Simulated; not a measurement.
A set of 12 reactions (redistribution), with CCSD(T)/CBS values in kJ/mol:

```csv
reaction,ΔE
`[CH3][GeH]([NH2])[SiH3]` + `O[SiH2]C(O)Cl` → `[CH3][GeH]([NH2])[Cl]` + `O[SiH2]C(O)[SiH3]`,-115.8
`N[SiH2]CS` + `C[O][In]([SH])[O]C` → `CO[SiH2]CS` + `C[O][In]([NH2])[SH]`,-35.3
`O[SiH2]O[SiH2]O` + `C[S][Cd][S]C` → `C[SiH](O)O[SiH2]O` + `C[S][Cd][SH]`,-81.2
`C[O][In]([SH])[O][SiH3]` + `F[SiH](Cl)O[SiH3]` → `[SiH3][O][In]([SH])[O][SiH3]` + `CO[SiH](F)Cl`,-8.4
`C=[CH][Ge]([Cl])([Cl])[Cl]` + `C[O][Al]([OH])[OH]` → `C[O][Ge]([Cl])([Cl])[Cl]` + `C=[CH][Al]([OH])[OH]`,89.3
`N[SiH2]CS` + `C[CH2][Mg][O]C` → `CC[SiH2]CS` + `C[O][Mg][NH2]`,-26.5
`C[Se][BH][GeH3]` + `FB(F)Cl` → `C[Se]BF` + `F[B](Cl)[GeH3]`,31.2
`C[B](C)[InH2]` + `C=CB(C)N` → `C=C[B](C)[InH2]` + `CB(C)N`,-6.5
`O[SiH2]O[SiH2]O` + `C[O][Ge]([F])([F])[O]C` → `CO[SiH](O)O[SiH2]O` + `C[O][GeH]([F])[F]`,-94.7
`[OH][Ge]([OH])([F])[SiH3]` + `C[Si](N)(O)F` → `[OH][Ge]([OH])([F])[F]` + `C[Si](N)(O)[SiH3]`,134.3
`C=[CH][Ge]([Cl])([Cl])[Cl]` + `[SiH3]N([SiH3])[SiH2]Cl` → `[SiH3][Ge]([Cl])([Cl])[Cl]` + `C=CN([SiH3])[SiH2]Cl`,90.7
`C[Si](N)(N)Cl` + `C[Si](O)(O)[SiH3]` → `N[Si](N)([SiH3])Cl` + `C[Si](C)(O)O`,0.7
```

Calculated with an electronic-structure code (gas phase, PBE0-D4/def2-TZVP geometries, no zero-point term in ΔE). CBS: MP2 limit from def2 TZ/QZ plus the TZ coupled-cluster correction, frozen cores. Functionals use def2-TZVPP. B3LYP here is the variant with VWN-RPA as its local correlation; programs differ in this. Elements past krypton have def2 core potentials. For Cd, Ge, In, Mg, Se outer-core shells are correlated without core-valence functions, which leaves a few kJ/mol of doubt a bond. Scalar relativity is left out up to krypton. Each species was taken in one conformer, which may not be the lowest.

Q: Give the mean, mean absolute and largest difference (level minus CCSD(T)/CBS, kJ/mol) for: r2SCAN-D4, PBE0-D4, B3LYP-D4, ωB97M-V, B2PLYP, PBE0, B3LYP, MP2/def2-TZVPP, SCS-MP2/def2-TZVPP, CCSD/def2-TZVPP, CCSD(T)/def2-TZVPP, HF/def2-QZVPP, SCS-MP2/def2-QZVPP, MP2/CBS(def2). (Best estimate.)

A: Computed: 
| level | mean | mean absolute | largest |
| --- | --- | --- | --- |
| r2SCAN-D4 | -1.7 | 4.0 | -15.2 |
| PBE0-D4 | -1.8 | 4.1 | -21.5 |
| B3LYP-D4 | -0.9 | 3.0 | -14.7 |
| ωB97M-V | -1.9 | 2.6 | -5.7 |
| B2PLYP | -0.4 | 2.0 | -6.2 |
| PBE0 | -1.4 | 4.8 | -22.4 |
| B3LYP | -0.2 | 4.6 | -16.1 |
| MP2/def2-TZVPP | -0.5 | 3.5 | -7.9 |
| SCS-MP2/def2-TZVPP | -0.1 | 3.8 | 8.5 |
| CCSD/def2-TZVPP | -0.5 | 2.5 | -6.7 |
| CCSD(T)/def2-TZVPP | -0.5 | 2.2 | -9.2 |
| HF/def2-QZVPP | -0.7 | 4.8 | -17.0 |
| SCS-MP2/def2-QZVPP | 0.0 | 3.2 | 8.1 |
| MP2/CBS(def2) | 0.0 | 2.3 | -7.2 |

The largest T1 diagnostic in the set is 0.016, for `C[O][In]([SH])[O]C` (customary mark 0.02).

CCSD(T)/CBS is a level of theory with its own doubt, and the functionals carry their triple-zeta basis error, so these figures describe this set and don't rank the functionals.

Wall-clock times of runs on species here (4 to 15 atoms): PBE0-D4/def2-TZVPP single point (45 runs), 1 to 13 s each on 2 to 4 threads, plus one NVIDIA H100 GPU for 10 of the runs; B97M-V/def2-TZVPP single point (37 runs), 2.4 to 21 s each on 2 to 4 threads, plus one NVIDIA H100 GPU for 4 of the runs; MP2/def2-QZVPP single point (45 runs), 4.2 to 54 s each on 2 to 4 threads, plus one NVIDIA H100 GPU for 10 of the runs; PBE0-D4/def2-TZVP vibrational analysis (36 runs), 17 s to 6.7 min each on 2 to 4 threads, plus one NVIDIA H100 GPU for 3 of the runs. They ran on various AMD EPYC, Arm Neoverse and Intel Xeon processors (where recorded). Some hosts and some GPUs were shared, so the times are rough. The program was a development build.
